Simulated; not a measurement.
Harmonic frequencies (cm⁻¹) at PBE0-D4/def2-TZVP from the program: 83, 138, 193, 211, 526, 624, 681, 752, 902, 1117, 1150, 1422, 2707, 3082, 3138.

Each molecule was computed in one conformer, which needn't be the lowest.

Q: Which molecule is it?
A. `ClBCCl`
B. `C[S][Zn][F]`
C. `[F][Zn][CH2]S`
D. `P[O][SbH2]`

A: C.

Wall times of runs on species here: PBE0-D4/def2-TZVP vibrational analysis (4 runs), 71 to 95 s each. They ran on 2 to 4 threads of various AMD EPYC and Arm Neoverse processors (where recorded). Some shared hosts; development build.
